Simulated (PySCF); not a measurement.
A mixed set of molecules.

All values: PBE0/def2-SVPD (PySCF) at GFN2-xTB geometries, gas phase, one conformer each. Core orbitals are frozen in the response; Δα² is half the sum of the squared differences of the principal polarisabilities.

(1) Rank by HOMO energy, lowest first.
A. `C(=C1CC1)C1CCC1`
B. `CC[Si@@H](N)P`
C. `C=C(C)/C=C\C(=C)C`

(2) Rank by dipole moment, lowest first.
A. `[CH3:1][CH2:2][Si@@H:3]([NH2:4])[PH2:5]` with C1–C2–Si3–N4 64°, C2–Si3–N4–H -58° and 159°, C2–Si3–P5–H 165° and 72°
B. 4-chloropyridine N-oxide (`c1[n+](ccc(Cl)c1)[O-]`)
C. `[CH2:1]=[C:2]([CH2:3][CH3:4])[C@H:5]1[C@@H:6]2[CH2:7][C@H:8]12` with C1–C2–C3–C4 -117°, C1–C2–C5–C6 -116°
D. `[CH:1](=[C:2]1[CH2:3][CH2:4]1)[CH:5]1[CH2:6][CH2:7][CH2:8]1` with C2–C1–C5–C6 129°, C1–C2–C3–C4 180°, C1–C5–C6–C7 130°, C5–C6–C7–C8 -11°, C6–C7–C8–C5 11°

(3) Rank by polarisability anisotropy Δα, highest first.
A. 4-chloropyridine N-oxide (`c1(Cl)cc[n+](cc1)[O-]`)
B. `[CH3:1][CH2:2][Si@@H:3]([NH2:4])[PH2:5]` with C1–C2–Si3–N4 64°, C2–Si3–N4–H -58° and 159°, C2–Si3–P5–H 165° and 72°
C. `[CH2:1]=[C:2]([CH2:3][CH3:4])[C@H:5]1[C@@H:6]2[CH2:7][C@H:8]12` with C1–C2–C3–C4 -117°, C1–C2–C5–C6 -116°
D. `[CH3:1][CH2:2][C:3]1=[CH:4][CH2:5][CH:6]=[CH:7][CH2:8]1` with C1–C2–C3–C4 111°, C3–C4–C5–C6 -12°, C4–C5–C6–C7 12°, C6–C7–C8–C3 -13°, C2–C3–C8–C7 -168°
E. `[CH:1](=[C:2]1[CH2:3][CH2:4]1)[CH:5]1[CH2:6][CH2:7][CH2:8]1` with C2–C1–C5–C6 129°, C1–C2–C3–C4 180°, C1–C5–C6–C7 130°, C5–C6–C7–C8 -11°, C6–C7–C8–C5 11°
F. `[CH2:1]=[C:2]([CH3:3])/[CH:4]=[CH:5]\[C:6](=[CH2:7])[CH3:8]` with C1–C2–C4–C5 -131°, C4–C5–C6–C7 -133°

Answers

(1) B (-7.14 eV), A (-6.92 eV), C (-6.65 eV).

(2) D (0.23 D), C (0.58 D), A (1.47 D), B (2.61 D).

(3) A (10.71 Å³), F (7.85 Å³), E (6.99 Å³), D (5.72 Å³), B (3.99 Å³), C (3.61 Å³).

All values together:

```
                       SMILES    formula  μ (D)  HOMO (eV)  LUMO (eV)  α (Å³)  Δα (Å³)  electrons  α per electron (Å³)
            C=C(C)/C=C\C(=C)C      C8H12   0.14      -6.65      -0.93   14.83     7.85         60                0.247
                CC[Si@@H](N)P  C2H10NPSi   1.47      -7.14       0.23   12.97     3.99         58                0.224
              C(=C1CC1)C1CCC1      C8H12   0.23      -6.92       0.30   13.96     6.99         60                0.233
C=C(CC)[C@H]1[C@@H]2C[C@@H]21      C8H12   0.58      -7.03       0.31   13.31     3.61         60                0.222
          [O-][n+]1ccc(Cl)cc1   C5H4ClNO   2.61      -6.59      -1.61   12.94    10.71         66                0.196
                 CCC1=CCC=CC1      C8H12   0.26      -6.56       0.48   13.53     5.72         60                0.226
```

Conformers: `[CH2:1]=[C:2]([CH3:3])/[CH:4]=[CH:5]\[C:6](=[CH2:7])[CH3:8]` with C1–C2–C4–C5 -131°, C4–C5–C6–C7 -133°; `[CH3:1][CH2:2][Si@@H:3]([NH2:4])[PH2:5]` with C1–C2–Si3–N4 64°, C2–Si3–N4–H -58° and 159°, C2–Si3–P5–H 165° and 72°; `[CH:1](=[C:2]1[CH2:3][CH2:4]1)[CH:5]1[CH2:6][CH2:7][CH2:8]1` with C2–C1–C5–C6 129°, C1–C2–C3–C4 180°, C1–C5–C6–C7 130°, C5–C6–C7–C8 -11°, C6–C7–C8–C5 11°; `[CH2:1]=[C:2]([CH2:3][CH3:4])[C@H:5]1[C@@H:6]2[CH2:7][C@H:8]12` with C1–C2–C3–C4 -117°, C1–C2–C5–C6 -116°; `[CH3:1][CH2:2][C:3]1=[CH:4][CH2:5][CH:6]=[CH:7][CH2:8]1` with C1–C2–C3–C4 111°, C3–C4–C5–C6 -12°, C4–C5–C6–C7 12°, C6–C7–C8–C3 -13°, C2–C3–C8–C7 -168°.

Cost: 6 timed runs behind this (TDDFT PBE0/def2-SVPD; inputs of 12 to 20 atoms) needed 20 s to 1.7 min of wall time each (median 49 s), on one thread of various Arm Neoverse and Intel Xeon processors. The hosts were shared, so the times are rough.
